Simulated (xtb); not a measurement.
Cl₂MoO₂, triplet, at a GFN2-xTB geometry (such geometries of metal compounds can be far from the true shape) (the multiplicity is a formal guess); GFN2-xTB (xtb).

Starting point, a job that works:

The xtb input:
```
$ xtb mol.xyz --gfn 2 --chrg 0 --uhf 2 --json

# file mol.xyz
5

Mo     0.54632239    -0.10204682     0.18042404
O      1.63677184    -0.63493831    -0.91809735
O      0.90207968     0.16070969     1.75655803
Cl    -0.93786602     1.51719742    -0.70895037
Cl    -1.60662531    -1.04191535    -0.13137287
```

It converges to -19.31493 Eh.

Edit:
```diff
-$ xtb mol.xyz --gfn 2 --chrg 0 --uhf 2 --json
+$ xtb mol.xyz --gfn 2 --chrg 1 --uhf 2 --json
```

Task: What happens when this is run?

Result: The charge was typed as 1. The run ends without an error, but with the wrong result: -18.79666 Eh against -19.31493 Eh for the correct input (325.2 kcal/mol). Signs: gap 1.11 eV in place of 2.85 eV; gradient norm 0.053 Eh/bohr in place of 0.000 Eh/bohr.

Edit:
```diff
-O      0.90207968     0.16070969     1.75655803
+0     0.90207968    0.16070969    1.75655803
```

Task: What does the program do after this edit?

Result: The element symbol of atom 3 was typed as 0. The program stops before any SCF cycle: `-1- Error: Cannot map symbol to atomic number`.

Edit:
```diff
 # file mol.xyz
-5
+6
+O     0.90207968    0.16070969    1.75655803
```

Task: What happens when this is run?

Result: The line of atom 3 was pasted twice. The program stops before any SCF cycle: `-1- Found *very* short distance of  0.000E+00 for O3-O4`.

Edit:
```diff
 # file mol.xyz
-5
+4
```

Task: Predict the outcome of the edited job.

Result: The first line of the XYZ file counts one atom too few. The run ends without an error, but with the wrong result: -14.77224 Eh against -19.31493 Eh for the correct input (4.54 Eh). Signs: gap 1.45 eV in place of 2.85 eV; gradient norm 0.060 Eh/bohr in place of 0.000 Eh/bohr.
